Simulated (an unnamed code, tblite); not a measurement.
Cost and result up the ladder for Ga₅P₄H₁₆⁻, a cluster cut from zinc blende GaP (hydrogen-capped) (25 atoms). The state is a singlet with charge -1. Geometry: PBE-D4/def2-SVP.

Cartesian coordinates in Å:
```
Ga 2.247 1.805 -0.689
Ga 1.885 -1.216 1.934
Ga -1.032 1.629 1.732
Ga -1.706 0.939 -2.232
Ga -2.073 -2.079 0.392
P 1.277 1.023 1.353
P 0.723 0.744 -2.266
P 0.338 -2.422 0.488
P -2.104 0.285 0.033
H 3.689 1.184 -0.947
H 2.003 3.362 -0.886
H 3.355 -1.586 1.452
H 1.414 -1.578 3.408
H -1.224 3.165 1.364
H -1.472 1.090 3.162
H -1.983 2.490 -2.443
H -2.272 -0.121 -3.275
H -2.584 -2.449 1.851
H -2.607 -2.888 -0.869
H 1.996 1.787 2.332
H 1.160 1.099 -3.584
H 1.060 -0.646 -2.351
H 0.558 -3.821 0.706
H 0.850 -2.383 -0.849
H -3.498 0.588 0.187
```

The unnamed code on 2 threads of AMD EPYC 7R13 on a shared host and a share (18 GiB) of an NVIDIA H100 80GB HBM3; xTB runs through tblite. Times are rough, summed over both states, and most runs start from the orbitals of an earlier one. PBE0-D4/def2-TZVP serves as the yardstick here, not as an exact answer. The other state is a triplet.

The xTB rows come from tblite. Single mean-field runs in def2-TZVP are fitted with def2-universal-jkfit. HOMO above LUMO, or a gap near zero within one spin, warns that the state may not be the lowest or that an electron is smeared out.

xTB has no spin-polarisation term.

```tsv
level	functions	wall time
GFN2-xTB	97	–
GFN1-xTB	113	–
PBE-D4/def2-TZVP (with forces)	484	34 s
PBE0-D4/def2-TZVP	484	38 s
```

Problem. Estimate what each level gives for the vertical triplet (eV).

Solution. 
```
                         level  vertical triplet (eV)  difference from PBE0-D4/def2-TZVP (eV)                                                             remarks
                      GFN2-xTB                   4.03                                   -0.95                                                                   –
                      GFN1-xTB                   5.37                                    0.38                                                                   –
PBE-D4/def2-TZVP (with forces)                   4.35                                   -0.63  HOMO above zero (triplet), gap within one spin near zero (triplet)
             PBE0-D4/def2-TZVP                   4.98                                    0.00                                           HOMO above zero (triplet)
```
